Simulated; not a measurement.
C$_{3}$H$_{9}$ClFNOSn (`C[O][Sn]([F])([Cl])[N](C)C`), 17 atoms. Charge 0, multiplicity 1. Correlated methods include outer-core shells of Sn, which these sets cover unevenly. Sn: def2 effective core potential. All runs use 3 threads of an AMD EPYC 7R13 on a shared host and a share of an NVIDIA H100 80 GB. Correlated methods freeze the cores.

(1) How many basis functions does each run have, and how long does it take? RKS ωB97M-V/def2-QZVPP energy; RKS PBE0-D4/def2-SVP energy; RKS PBE0-D4/def2-QZVPP energy; RKS PBE-D4/def2-TZVPP energy and forces; RKS ωB97M-V/def2-SVP energy; RHF-CCSD(T)/def2-TZVPP energy; RKS ωB97X-V/def2-TZVPP energy; RKS BLYP-D4/def2-TZVPP energy; RHF-CCSD(T)/def2-SVP energy; RKS PBE0-D4/def2-TZVP relaxation (10 steps); RHF-MP2/def2-QZVPP energy; direct RPA on PBE orbitals/def2-TZVPP energy. (Estimate.)

Answers

(1) The program gave: Other jobs shared the machine, so times are rough.

| level | job | functions | wall time | peak host memory (GiB) |
| --- | --- | --- | --- | --- |
| RKS PBE0-D4/def2-SVP | energy | 173 | 1.6 s | 0.81 |
| RHF-CCSD(T)/def2-SVP | energy | 173 | 2.1 s | 0.81 |
| RKS ωB97M-V/def2-SVP | energy | 173 | 2.3 s | 0.92 |
| RKS BLYP-D4/def2-TZVPP | energy | 404 | 2.4 s | 0.92 |
| RKS PBE-D4/def2-TZVPP | energy and forces | 404 | 2.6 s | 0.93 |
| RKS PBE0-D4/def2-QZVPP | energy | 764 | 3.1 s | 1.3 |
| direct RPA on PBE orbitals/def2-TZVPP | energy | 404 | 4.3 s | 1.9 |
| RHF-MP2/def2-QZVPP | energy | 764 | 4.7 s | 1.4 |
| RKS ωB97X-V/def2-TZVPP | energy | 404 | 5.5 s | 1 |
| RKS ωB97M-V/def2-QZVPP | energy | 764 | 5.5 s | 1.4 |
| RHF-CCSD(T)/def2-TZVPP | energy | 404 | 22 s | 1.8 |
| RKS PBE0-D4/def2-TZVP | relaxation (10 steps) | 327 | 22 s | 1 |
